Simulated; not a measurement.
## Two structures, one formula

The two ends of one reaction step of C$_{2}$H$_{7}$BO, singlet (PBE0-D4/def2-TZVP).

A:

```
11
angstrom
B -0.4523 -1.6530 -0.9678
C 0.6047 1.3534 0.2821
H -0.8968 -2.0506 -2.0055
H 0.2534 -2.3258 -0.2614
O -0.7725 -0.4044 -0.6075
C -0.2954 0.1840 0.5952
H 0.0815 2.0885 -0.3323
H 0.9234 1.8404 1.2066
H 1.4955 1.0249 -0.2578
H -1.1721 0.5140 1.1594
H 0.2304 -0.5716 1.1891
```

B:

B1  (0.199, -0.474, -0.552)
C2  (1.037, 0.852, -0.838)
H3  (-0.331, -0.969, -1.523)
H4  (0.714, -1.290, 0.192)
O5  (-1.115, 0.010, 0.298)
C6  (-1.360, -0.421, 1.405)
H7  (0.479, 1.601, -1.407)
H8  (1.418, 1.332, 0.071)
H9  (1.911, 0.584, -1.441)
H10  (-2.258, -0.070, 1.923)
H11  (-0.693, -1.155, 1.873)
(Å)

Program: an electronic-structure code. Basis: def2-TZVPP. Cores are frozen in the correlated methods. B3LYP uses VWN-RPA correlation.

(1) Which structure is lower at CCSD(T), and by how much? (To be estimated.)

The T1 diagnostic stays at or below 0.016.

Answers

(1) The calculation gives: A, by 40.34 kcal/mol (electronic energy, against the other). By their contacts, A is C₂H₇BO ([BH2][O][CH2][CH3]) and B is C₂H₇BO ([CH2][O][BH2][CH3]).

All methods give the same order:

| method | E(B) − E(A) (kcal/mol) |
| --- | --- |
| SPW92 | 40.20 |
| PBE-D4 | 37.85 |
| BLYP-D4 | 37.70 |
| r2SCAN-D4 | 40.08 |
| B97M-V | 39.83 |
| PBE0-D4 | 41.43 |
| B3LYP-D4 | 40.76 |
| r2SCAN0-D4 | 42.68 |
| BHLYP-D4 | 44.10 |
| CAM-B3LYP-D4 | 42.66 |
| wB97X-V | 42.26 |
| wB97M-V | 41.26 |
| B2PLYP | 41.08 |
| PBE-QIDH | 42.91 |
| RPA on PBE | 40.66 |
| HF | 45.77 |
| MP2 | 41.34 |
| CCSD | 41.64 |
| CCSD(T) | 40.34 |

Labels in which every atom is bracketed show which atoms are joined, not bond orders.

For scale, one of the runs: CCSD(T)/def2-TZVPP, 222 basis functions, launched by `dft run in.yaml --threads 4 --pin off --events-out ev --progress --plain --max-ram 9574MiB`. Time: 70 s of wall clock on 4 CPU threads of an Arm Neoverse V1; the host was shared. Peak host memory: 3.7 GiB.
